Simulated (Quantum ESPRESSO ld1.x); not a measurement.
Values are calculated unless marked as measured or tabulated.
Cm5+, 91 electrons, occupied as [Rn] 5f5. Level of theory: scalar-relativistic Kohn-Sham, LDA (Slater exchange, Perdew-Zunger correlation), spin-polarised, spherical densities, point nucleus; open shells are filled with parallel spins first (ld1.x of Quantum ESPRESSO 7.5).

X-ray form factor f0, the Fourier transform of the density (f0(0) = 91):

sin(theta)/lambda (1/angstrom),f0 (electrons)
0.05,90.222
0.1,88.006
0.15,84.666
0.2,80.621
0.25,76.284
0.3,71.982
0.4,64.199
0.5,57.776
0.6,52.445
0.8,43.902
1,37.346
1.25,31.059
1.5,26.065
2,18.863

Cost: the calculation behind this needed 2.5 s of wall time on one thread (processor not recorded).
